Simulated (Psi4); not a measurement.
C$_{2}$H$_{5}$S, charge +1, singlet, geometry from GFN2-xTB of the parent state (a state made from the parent by changing its charge); Psi4 1.11 with PBE/def2-TZVP.

The Psi4 input:
```
memory 2 GB

molecule {
1 1
  C     1.59120474   -0.30906457   -0.07423518
  C     0.14127741   -0.74696820   -0.19413812
  S    -1.00497093    0.59920090    0.15218980
  H     1.79862002    0.04821331    0.93193225
  H     2.24903285   -1.14856825   -0.29044018
  H     1.80540898    0.49349823   -0.77641106
  H    -0.08762157   -1.54584703    0.51354516
  H    -0.08079833   -1.09831398   -1.20342314
}

set basis def2-tzvp

energy('pbe')
print_variables()
```

Output, abridged:

```
   => Loading Basis Set <=

    Name: DEF2-TZVP
    Role: ORBITAL
    Keyword: BASIS

         ---------------------------------------------------------
                                   SCF
               by Justin Turney, Rob Parrish, Andy Simmonett
                          and Daniel G. A. Smith
                              RKS Reference
         ---------------------------------------------------------

  ==> Geometry <==

    Molecular point group: c1
    Full point group: C1

    Geometry (in Angstrom), charge = 1, multiplicity = 1:

       Center              X                  Y                   Z               Mass
    ------------   -----------------  -----------------  -----------------  -----------------
         C            1.683189362213    -0.361658909021    -0.087578509317    12.000000000000
         C            0.233262032213    -0.799562539021    -0.207481449317    12.000000000000
         S           -0.912986307787     0.546606560979     0.138846470683    31.972071174400
         H            1.890604642213    -0.004381029021     0.918588920683     1.007825032230
         H            2.341017472213    -1.201162589021    -0.303783509317     1.007825032230
         H            1.897393602213     0.440903890979    -0.789754389317     1.007825032230
         H            0.004363052213    -1.598441369021     0.500201830683     1.007825032230
         H            0.011186292213    -1.150908319021    -1.216766469317     1.007825032230

  Running in c1 symmetry.

  Rotational constants: A =      1.06740  B =      0.18666  C =      0.16893 [cm^-1]
  Rotational constants: A =  31999.79607  B =   5595.83365  C =   5064.29647 [MHz]
  Nuclear repulsion =   98.624632090964653

  Charge       = 1
  Multiplicity = 1
  Electrons    = 32
  Nalpha       = 16
  Nbeta        = 16

  ==> Algorithm <==

  SCF Algorithm Type is DF.
  DIIS enabled.
  MOM disabled.
  Fractional occupation disabled.
  Guess Type is SAD.
  Energy threshold   = 1.00e-06
  Density threshold  = 1.00e-06
  Integral threshold = 1.00e-12

  ==> Primary Basis <==

  Basis Set: DEF2-TZVP
    Blend: DEF2-TZVP
    Number of shells: 55
    Number of basis functions: 129
    Number of Cartesian functions: 144
    Spherical Harmonics?: true
    Max angular momentum: 3

  ==> DFT Potential <==

   => LibXC <=

    Version 7.1.2
    S. Lehtola, C. Steigemann, M. J. T. Oliveira, and M. A. L. Marques,  SoftwareX 7, 1–5 (2018) (10.1016/j.softx.2017.11.002)

[...]
   @DF-RKS iter  89:  -476.72856738372218    8.65588e-03   1.17765e-03 ADIIS/DIIS
   @DF-RKS iter  90:  -476.73787140909002   -9.30403e-03   8.28680e-04 ADIIS/DIIS
   @DF-RKS iter  91:  -476.73619036105504    1.68105e-03   9.20021e-04 ADIIS/DIIS
   @DF-RKS iter  92:  -476.73259532007319    3.59504e-03   1.09695e-03 ADIIS/DIIS
   @DF-RKS iter  93:  -476.73901991326477   -6.42459e-03   7.57205e-04 ADIIS/DIIS
   @DF-RKS iter  94:  -476.73281659838727    6.20331e-03   9.87179e-04 ADIIS/DIIS
   @DF-RKS iter  95:  -476.73766707868725   -4.85048e-03   7.21935e-04 ADIIS/DIIS
   @DF-RKS iter  96:  -476.73962436975637   -1.95729e-03   7.17460e-04 ADIIS/DIIS
   @DF-RKS iter  97:  -476.74042864262867   -8.04273e-04   6.56294e-04 ADIIS/DIIS
   @DF-RKS iter  98:  -476.73727512719699    3.15352e-03   7.39928e-04 ADIIS/DIIS
   @DF-RKS iter  99:  -476.73541815392406    1.85697e-03   8.54347e-04 ADIIS/DIIS
   @DF-RKS iter 100:  -476.73541630761321    1.84631e-06   8.54613e-04 ADIIS/DIIS

PsiException: Could not converge SCF iterations in 100 iterations.

  Failed to converge.

Traceback (most recent call last):
  File "psi4", line 375, in <module>
  File "<string>", line 28, in <module>
  File "site-packages/psi4/driver/driver.py", line 533, in energy
  File "site-packages/psi4/driver/procrouting/proc.py", line 2760, in run_scf
  File "site-packages/psi4/driver/procrouting/proc.py", line 2047, in scf_helper
  File "site-packages/psi4/driver/procrouting/scf_proc/scf_iterator.py", line 93, in scf_compute_energy
  File "site-packages/psi4/driver/procrouting/scf_proc/scf_iterator.py", line 86, in scf_compute_energy
  File "site-packages/psi4/driver/procrouting/scf_proc/scf_iterator.py", line 609, in scf_iterate

psi4.driver.p4util.exceptions.SCFConvergenceError: Could not converge SCF iterations in 100 iterations.

Printing out the relevant lines from the Psithon --> Python processed input file:
      H    -0.08762157   -1.54584703    0.51354516
      H    -0.08079833   -1.09831398   -1.20342314
    """)
    core.IO.set_default_namespace("")
    core.set_global_option("BASIS", "def2-tzvp")
--> energy('pbe')
    print_variables()

!-------------------------------------------------------!
!                                                       !
!  Could not converge SCF iterations in 100 iterations. !
!                                                       !
!-------------------------------------------------------!
```

The run did not converge; its last values are not results.
